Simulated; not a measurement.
Calculated with an electronic-structure code (gas phase, PBE0-D4/def2-TZVP geometries, no zero-point term in ΔE). CCSD(T)/CBS adds triple-zeta CCSD(T) − MP2 to the extrapolated MP2 energy (def2 sets, frozen cores). Functionals use def2-TZVPP. For Ga outer-core shells are correlated without core-valence functions, which leaves a few kJ/mol of doubt a bond. Scalar relativity is left out up to krypton. Each species was taken in one conformer, which may not be the lowest.

Reaction (isomerisation): `C=N[SiH](O)[GaH2]` → `[NH2][GaH][SiH2]C=O`

CCSD(T)/CBS gives +0.77 eV.

Q: Another level gave +0.76 eV. Which?
A. CCSD/def2-TZVPP
B. r2SCAN-D4/def2-TZVPP
C. PBE/def2-TZVPP
D. B2PLYP/def2-TZVPP

A: D. B2PLYP 0.76, CCSD/def2-TZVPP 0.81, r2SCAN-D4 0.69, PBE 0.54 eV.

Largest T1 diagnostic among the species: 0.016.

In def2-TZVPP, CCSD(T) changes the Hartree–Fock value by −0.22 eV (the triples alone add −0.04 eV) and MP2 changes it by −0.18 eV. The D4 term adds +0.04 eV with B3LYP and +0.02 eV with PBE0; it sums over pairs of atoms, weighted by their polarisabilities, and B3LYP, whose exchange is more repulsive, gets the larger term. From PBE to PBE0 (25 % exact exchange), in def2-TZVPP and without D4, ΔE moves by +0.14 eV.

B3LYP here is the variant with VWN-RPA as its local correlation; programs differ in this.

CCSD(T)/CBS has its own doubt, a few kJ/mol and more with outer-core shells, so smaller differences from it don't rank the levels.

Wall times of runs on species here (11 atoms): PBE0-D4/def2-TZVPP single point (2 runs), 3.8 to 6.5 s each on 2 to 4 threads; CCSD(T)/def2-TZVPP single point (2 runs), 12 s to 5.2 min each on 2 to 4 threads, plus one NVIDIA H100 GPU for one of the runs. They ran on AMD EPYC 7R13 or Arm Neoverse V2. The hosts and some GPUs were shared, and the program was a development build.
